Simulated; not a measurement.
Consider the formal hydrolysis of the Al–B bond: `[CH3][Al]([F])[BH]O` + H₂O → `[CH3][Al]([OH])[F]` + `BO`.

Computed with an electronic-structure code on PBE0-D4/def2-TZVP structures; ΔE is electronic, products minus reactants. CCSD(T)/CBS adds triple-zeta CCSD(T) − MP2 to the extrapolated MP2 energy (def2 sets, frozen cores). This one scheme is used for every species. DFT in def2-TZVPP. Each species was taken in one conformer, which may not be the lowest.

```csv
level,ΔE (kJ/mol)
CAM-B3LYP-D4,-189.3
PBE0,-172.0
CAM-B3LYP,-190.7
SCS-MP2/def2-TZVPP,-192.7
```

**Question.** What does CCSD(T)/CBS give? (Best estimate.)

**Answer.** The program gave: -180.6 kJ/mol. The listed levels differ from it by -8.7, 8.6, -10.1, -12.1 kJ/mol.

Largest T1 diagnostic among the species: 0.014.

At CCSD(T), def2-SVP lies −5.2 kJ/mol from the extrapolated value and def2-TZVPP −2.4 kJ/mol. In def2-TZVPP, CCSD(T) changes the Hartree–Fock value by +15.0 kJ/mol (the triples alone add +1.9 kJ/mol) and MP2 changes it by +5.1 kJ/mol. Leaving LDA and LC-ωPBE aside and taking each functional with its dispersion term where it has one, the values, not all of them listed here, spread over 24.8 kJ/mol, from BHLYP-D4 to revPBE-D4. LDA lies −3.2 kJ/mol from PBE without D4.

CCSD(T)/CBS has its own doubt, a few kJ/mol and more with outer-core shells, so smaller differences from it don't rank the levels.

Wall times of runs on species here (3 to 10 atoms): revPBE-D4/def2-TZVPP single point (4 runs), 0.2 to 1.2 s each; PBE0-D4/def2-TZVP vibrational analysis (4 runs), 0.8 to 74 s each. They ran on 2 to 4 threads (processor not recorded). The program was a development build.
